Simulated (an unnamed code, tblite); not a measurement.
Cost and result up the ladder for V(S2CMe)3 (C₆H₉S₆V) (22 atoms). Charge 0, multiplicity 3. Geometry: PBE-D4/def2-SVP.

```
atom   x (Å)   y (Å)   z (Å)
  V1  -0.016   0.021   0.005
  S2   1.957   0.041  -1.404
  C3   1.022   1.063  -2.402
  C4   1.550   1.565  -3.713
  S5  -0.557   1.450  -1.879
  H6   1.092   2.538  -3.978
  H7   2.653   1.658  -3.687
  H8   1.292   0.841  -4.517
  S9   0.982  -1.110   1.902
 C10   1.343   0.473   2.433
 C11   2.127   0.711   3.690
 S12   0.829   1.773   1.454
 H13   1.856   1.682   4.147
 H14   1.970  -0.110   4.417
 H15   3.212   0.744   3.448
 S16  -1.075  -1.923  -0.985
 C17  -2.409  -1.471  -0.020
 C18  -3.658  -2.301   0.018
 S19  -2.251  -0.069   0.942
 H20  -4.545  -1.672   0.230
 H21  -3.799  -2.850  -0.934
 H22  -3.577  -3.053   0.833
```

The unnamed code on 8 threads of Arm Neoverse N1 on a shared host; xTB runs through tblite. Times are rough, summed over both states, and most runs start from the orbitals of an earlier one. PBE0-D4/def2-TZVP serves as the yardstick here, not as an exact answer. The other state is a doublet, and no other spin of it was run.

The xTB rows come from tblite.

Raw xTB energies of ions are shifted by several eV, and xTB has no spin-polarisation term.

```json
{"level": "GFN2-xTB", "functions": "96", "wall time": "—", "vertical IE (eV)": "11.93", "difference from PBE0-D4/def2-TZVP (eV)": "4.36"}
{"level": "GFN1-xTB", "functions": "105", "wall time": "—", "vertical IE (eV)": "12.14", "difference from PBE0-D4/def2-TZVP (eV)": "4.57"}
{"level": "PBE-D4/def2-TZVP (with forces)", "functions": "507", "wall time": "2.1 min", "vertical IE (eV)": "6.91", "difference from PBE0-D4/def2-TZVP (eV)": "-0.66"}
{"level": "r2SCAN-D4/def2-TZVP", "functions": "507", "wall time": "5 min", "vertical IE (eV)": "7.18", "difference from PBE0-D4/def2-TZVP (eV)": "-0.38"}
{"level": "PBE0-D4/def2-TZVP (with forces)", "functions": "507", "wall time": "21 min", "vertical IE (eV)": "7.57", "difference from PBE0-D4/def2-TZVP (eV)": "0.00"}
```
